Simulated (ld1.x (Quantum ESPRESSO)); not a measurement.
# Building the ultrasoft potential for europium (LDA (PZ), scalar-relativistic).

Eu (Z = 63), ultrasoft, made with ld1.x (Quantum ESPRESSO) 7.5 (LDA (PZ), scalar-relativistic). Core [Xe], reference 4f7 5d0 6s2 6p0. Waves: 6s (bound): rcut 2.30, rcutus 2.80 bohr; 6s channel at 1.15 Ry: rcut 2.30, rcutus 2.80 bohr; 6p (bound, empty): rcut 3.30, rcutus 4.45 bohr; 6p channel at 0.55 Ry: rcut 3.30, rcutus 4.45 bohr; 5d (bound, empty): rcut 1.95, rcutus 2.70 bohr; 5d channel at 0.25 Ry: rcut 1.95, rcutus 2.70 bohr; 4f (bound): rcut 0.70, rcutus 0.85 bohr; 4f channel at 0.1 Ry: rcut 0.70, rcutus 0.85 bohr. Local part: all-electron potential smoothed inside 3.55 bohr (lloc = -1). Core correction: a·sin(br)/r model core inside 0.60 bohr. Augmentation charge: PSQ, radius 0.50 bohr.

All-electron outer shells of the reference configuration (LDA (PZ), scalar-relativistic, ld1.x):

```csv
shell,level (eV),outermost node (bohr),outermost maximum (bohr)
5s,-44.79,0.67,1.23
5p,-23.87,0.72,1.41
6s,-3.77,1.66,3.56
4f,-2.91,–,0.59
5d,-1.72,0.82,2.19
6p,-1.24,2.02,4.93
```

Task: Does the generator finish with these settings?

Result: No. ld1.x (Quantum ESPRESSO) 7.5 stopped with "find_q: too many iterations": no Bessel wave vectors were found that match the logarithmic derivative at the chosen radius.

Timing: the calculation behind this lasted 0.22 s of wall time on one thread (processor not recorded).
